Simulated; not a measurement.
The numbers below are computed, except where a source is named.
Ru4+, 40 electrons, occupied as [Kr] 4d4. Code: a radial shooting solver on a logarithmic mesh with Libxc functionals. Model: Dirac Kohn-Sham, PBE, spin-unpolarised, spherical densities, finite nucleus; open shells are shared between the two j in proportion to 2j + 1; Fermi nuclear charge, rms radius 4.4809 fm.

Unscreened Slater integrals over Kohn-Sham orbitals (hartree). Large and small components are both included.

integral           value
F0(4d5/2,4d5/2)  0.65700
F2(4d5/2,4d5/2)  0.33469
F4(4d5/2,4d5/2)  0.22106
F0(4d5/2,4d3/2)  0.65951
F2(4d5/2,4d3/2)  0.33589
G2(4d5/2,4d3/2)  0.33575
G4(4d5/2,4d3/2)  0.22176
F0(4d5/2,4p3/2)  0.72307
F2(4d5/2,4p3/2)  0.36336
G1(4d5/2,4p3/2)  0.45773
G3(4d5/2,4p3/2)  0.28169
F0(4d5/2,4p1/2)  0.72967
G3(4d5/2,4p1/2)  0.27941
F0(4d3/2,4d3/2)  0.66205
F2(4d3/2,4d3/2)  0.33715
F0(4d3/2,4p3/2)  0.72651
F2(4d3/2,4p3/2)  0.36589
G1(4d3/2,4p3/2)  0.46176
G3(4d3/2,4p3/2)  0.28424
F0(4d3/2,4p1/2)  0.73322
G1(4d3/2,4p1/2)  0.45918
F0(4p3/2,4p3/2)  0.81521
F2(4p3/2,4p3/2)  0.43006
F0(4p3/2,4p1/2)  0.82504
G2(4p3/2,4p1/2)  0.43421
F0(4p1/2,4p1/2)  0.83536

Run time: the calculation behind this took 0.12 s on one thread (processor not recorded).
